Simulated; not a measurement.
Species: Fe I. Configuration: [Ar] 3d6 4s1 4f1 (not the ground configuration).

Method: non-relativistic Kohn-Sham, SCAN, spin-polarised, spherical densities, point nucleus; open shells are filled with parallel spins first; meta-GGA in the generalised Kohn-Sham scheme; computed with a radial shooting solver on a logarithmic mesh with Libxc functionals.

Energy parts (hartree):
part                       energy
total                 -1263.52722
kinetic                1262.56899
electron-nucleus      -3000.51807
Hartree                 529.94840
exchange-correlation    -55.52654

Orbitals (lengths in bohr, moments of r in powers of bohr; r(90%) holds 90 % of the orbital's charge):
orbital	occ.	eigenvalue (hartree)	r(90%)
1s up	1	-255.9059	0.105
1s down	1	-255.9041	0.105
2s up	1	-30.24487	0.418
2s down	1	-30.14553	0.416
2p up	3	-26.06616	0.388
2p down	3	-25.99239	0.386
3s up	1	-3.82778	1.22
3s down	1	-3.62176	1.23
3p up	3	-2.58684	1.32
3p down	3	-2.38146	1.33
3d up	5	-0.60283	1.89
4s up	1	-0.42526	3.93
3d down	1	-0.40254	2.03
4f up	1	-0.01556	25.0

The highest occupied level is 4f up at -0.423 eV. The spin density at the nucleus is 5.538 e/bohr^3 (1s 0.070, 2s -2.153, 3s 1.456, 4s 6.165), a Fermi contact field of 290 T. The electron density at the nucleus is 1.191e+04 e/bohr^3. The density falls to 0.001 e/bohr^3 at r = 3.83 bohr. Virial ratio -V/T = 2.00076. Spin moment in Bohr magnetons: 6. Summed over all electrons, <r^2> = 373.8 bohr^2, which gives a Langevin (diamagnetic) susceptibility term of -296 x 10^-6 cm^3/mol.

Empty levels of this run are not shown, since the potential may be unsettled where no density lies.

Time and hardware: the calculation behind this took 0.31 s of wall time on one thread of Intel Xeon Platinum 8259CL. The host was shared, so the time is rough.
